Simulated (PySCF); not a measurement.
Molecule: `InChI=1S/C4H7F3Se/c1-3(8-2)4(5,6)7/h3H,1-2H3/t3-/m1/s1`.

Geometry (Å), atoms numbered from 1 in this order:
```xyz
15

C     2.454    0.138   -0.353
Se    1.142   -1.095    0.408
C    -0.475   -0.103   -0.194
C    -0.787    1.105    0.673
C    -1.599   -1.111   -0.143
F    -1.758   -1.628    1.084
F    -1.391   -2.143   -0.972
F    -2.783   -0.579   -0.491
H     3.434   -0.290   -0.161
H     2.293    0.224   -1.424
H     2.379    1.109    0.129
H    -0.321    0.174   -1.242
H    -1.684    1.606    0.313
H     0.040    1.810    0.646
H    -0.948    0.793    1.704
```

Frames of a GFN2-xTB Langevin trajectory at 300 K; GIAO PBE0/pcSseg-1 shieldings in PySCF, gas phase, non-relativistic; equivalent atoms averaged within each frame.

Chemical shifts δ = σref − σ; 13C (186.93 ppm), 1H (31.72 ppm) against TMS; 77Se (1758.31 ppm) vs Me2Se; 19F (170.95 ppm) vs CFCl3, all at this level. The references are static minima.

**Question.** How do the shifts (ppm) fluctuate along the trajectory?

**Answer.** 
```csv
time (fs),C5,C3,C4,C1,Se2,F6/F7/F8,H12,H13/H14/H15,H9/H10/H11
250,137.1,55.7,21.4,9.2,209,-75.0,2.80,2.45,1.63
425,141.2,60.6,23.1,18.3,317,-62.3,4.60,2.16,1.90
625,136.2,59.0,19.4,10.2,348,-82.9,3.11,1.66,2.47
800,131.3,62.0,24.3,10.6,332,-94.1,3.69,2.05,1.62
1000,129.0,48.1,17.1,14.4,297,-91.8,3.80,1.28,2.25
mean of frames,134.9,57.1,21.1,12.5,300,-81.2,3.60,1.92,1.97
standard deviation,4.9,5.6,2.9,3.8,55,13.0,0.69,0.46,0.38
```

5 frames give an uncertainty of the mean of about the standard deviation over 2.2 at best, since frames this close in time may not be independent; classical motion lacks zero-point vibration, and the reference would need the same averaging.

Run times: 4 timed runs behind this (PBE0/pcSseg-1 NMR shielding; inputs of 15 atoms) took 20 s of wall time each, on one thread of AMD EPYC 9R14. The hosts were shared, so the times are rough.
